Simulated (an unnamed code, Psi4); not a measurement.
Species: Na, charge 0, multiplicity 2.

Wanted: electron affinity to the singlet, in eV. Terms: non-relativistic; 6-31G* and kin with 6d, 5d where marked; each state is the SCF solution reached for its charge and spin; spin-orbit terms left out; UHF or UKS for open shells.

```csv
species,coefficient,"E at wB97X-D/6-31G* (Psi4), Eh","E at PBE0/def2-TZVPD (unnamed code), Eh"
"charge -1, singlet",-1,-162.26629,-162.19250
"charge 0, doublet",+1,-162.25226,-162.17542
```

Measured values: pymatgen's periodic table; they hold spin-orbit and core effects.  Value to compare with, the measured value: 0.55 eV. 1 Eh = 27.2114 eV.

### Question
Work the quantity out at each level, and compare with the measured value.

### Answer

- wB97X-D/6-31G*: the sum of coefficient times E is 0.01403 Eh, or 0.382 eV. Result: 0.38 eV. Its error against the measured value is -0.17 eV. 6-31G* has no diffuse functions, which an anion needs, so this error is not the functional's alone.
- PBE0/def2-TZVPD: the sum of coefficient times E is 0.01708 Eh, or 0.465 eV. Result: 0.46 eV. Its error against the measured value is -0.09 eV.

The unnamed code is a program for electronic structure.
